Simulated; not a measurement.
Reaction (cleavage of the Sn–Sn bond): `[SnH3][SnH3]` + `O=CO` → `O=C[O][SnH3]` + `[SnH4]`

Computed with an electronic-structure code on PBE0-D4/def2-TZVP structures; ΔE is electronic, products minus reactants. CCSD(T)/CBS adds triple-zeta CCSD(T) − MP2 to the extrapolated MP2 energy (def2 sets, frozen cores). This one scheme is used for every species. Functionals use def2-TZVPP. B3LYP here is the variant with VWN-RPA as its local correlation; programs differ in this. def2 core potentials past Kr. For Sn outer-core shells are correlated without core-valence functions, which leaves a few kJ/mol of doubt a bond. One conformer a species, not always the lowest.

| level | ΔE (kcal/mol) | difference from CCSD(T)/CBS |
| --- | --- | --- |
| BLYP-D4 | 4.5 | -1.2 |
| r2SCANh-D4 | 5.4 | -0.3 |
| r2SCAN0-D4 | 6.4 | 0.7 |
| CAM-B3LYP-D4 | 4.3 | -1.4 |
| ωB97X-V | 3.9 | -1.8 |
| PBE | 7.1 | 1.4 |
| BLYP | 5.5 | -0.2 |
| B3LYP | 6.0 | 0.3 |
| BHLYP | 5.7 | 0.0 |
| RPA@PBE/def2-TZVPP | 2.5 | -3.2 |
| HF/def2-SVP | 6.3 | 0.6 |
| CCSD/def2-SVP | 5.5 | -0.2 |
| MP2/def2-TZVPP | 5.5 | -0.2 |
| HF/def2-QZVPP | 4.1 | -1.6 |
| MP2/CBS(def2) | 7.0 | 1.3 |
| CCSD/CBS(def2) | 6.4 | 0.7 |
| CCSD(T)/CBS | 5.7 | 0 |

Largest T1 diagnostic among the species: 0.017.

At CCSD(T), def2-SVP lies −0.8 kcal/mol from the extrapolated value and def2-TZVPP −1.5 kcal/mol. From r2SCAN to r2SCAN0 (25 % exact exchange), in def2-TZVPP and without D4, ΔE moves by +1.7 kcal/mol.

CCSD(T)/CBS has its own doubt, a few kJ/mol and more with outer-core shells, so smaller differences from it don't rank the levels.

Wall times of runs on species here (5 to 8 atoms): BLYP-D4/def2-TZVPP single point (4 runs), 0.5 to 3 s each on 2 threads; CCSD(T)/def2-QZVPP single point (2 runs), 3.9 s to 8 min each on 2 threads, plus one NVIDIA H100 GPU for one of the runs. They ran on various AMD EPYC and Arm Neoverse processors. The hosts and some GPUs were shared with other jobs. The program was a development build.
